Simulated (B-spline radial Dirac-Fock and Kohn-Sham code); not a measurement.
X-ray scattering factor of Fr⁷⁹⁺

System: francium as Fr⁷⁹⁺, 1s2 2s2 2p4.

Method: Dirac-Fock densities. Computed with a radial finite-basis atomic code. f₀ is the Fourier transform of the spherical electron density, S the Waller-Hartree incoherent function, and s = sin θ/λ.

```
s (Å⁻¹)     f₀      S
      0  8.000  0.000
   0.05  8.000  0.001
    0.1  7.998  0.002
   0.15  7.996  0.005
    0.2  7.993  0.009
   0.25  7.989  0.014
    0.3  7.984  0.020
   0.35  7.978  0.028
    0.4  7.972  0.036
   0.45  7.964  0.046
    0.5  7.956  0.057
    0.6  7.937  0.081
    0.7  7.914  0.110
    0.8  7.888  0.144
    0.9  7.858  0.181
      1  7.826  0.223
    1.1  7.790  0.269
    1.2  7.751  0.318
    1.4  7.663  0.428
    1.6  7.564  0.552
    1.8  7.454  0.688
      2  7.334  0.836
    2.5  6.995  1.247
      3  6.612  1.700
    3.5  6.198  2.173
      4  5.768  2.649
      5  4.911  3.550
      6  4.119  4.325
```

f₀ starts at the number of electrons, 8. The sum of ⟨r²⟩ over the electrons is 0.02405 bohr².
